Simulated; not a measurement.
Q: The mean radii <r> (bohr) of the occupied orbitals of an atom or ion are listed with their occupations. Method: Dirac Kohn-Sham, PBE, spin-unpolarised, spherical densities, point nucleus; computed with a radial shooting solver on a logarithmic mesh with Libxc functionals.

orbital     occ.      <r>
1s1/2          2  0.01431
2s1/2          2  0.05938
2p1/2          2  0.04830
2p3/2          4  0.05812
3s1/2          2   0.1543
3p1/2          2   0.1452
3p3/2          4   0.1628
3d3/2          4   0.1406
3d5/2          6   0.1458
4s1/2          2   0.3322
4p1/2          2   0.3304
4p3/2          4   0.3632
4d3/2          4   0.3581
4d5/2          6   0.3676
4f5/2    5.14286   0.3501
4f7/2    6.85714   0.3544

Name the element and its charge. Open shells, if any, are shared by 2j + 1.

A: Z = 89, actinium, charge +31: Ac31+ in [Kr] 4d10 4f12. The 1s radius gives Z: for a bare nucleus <r> = (2 gamma + 1)/(2Z) with gamma = sqrt(1 - (Z/c)^2), 0.01416 bohr for Z = 89, and screening makes it slightly larger (0.01431 here). The occupations add up to 58, and the charge is Z minus that.

Timing: the calculation behind this took 0.15 s on one thread (processor not recorded).
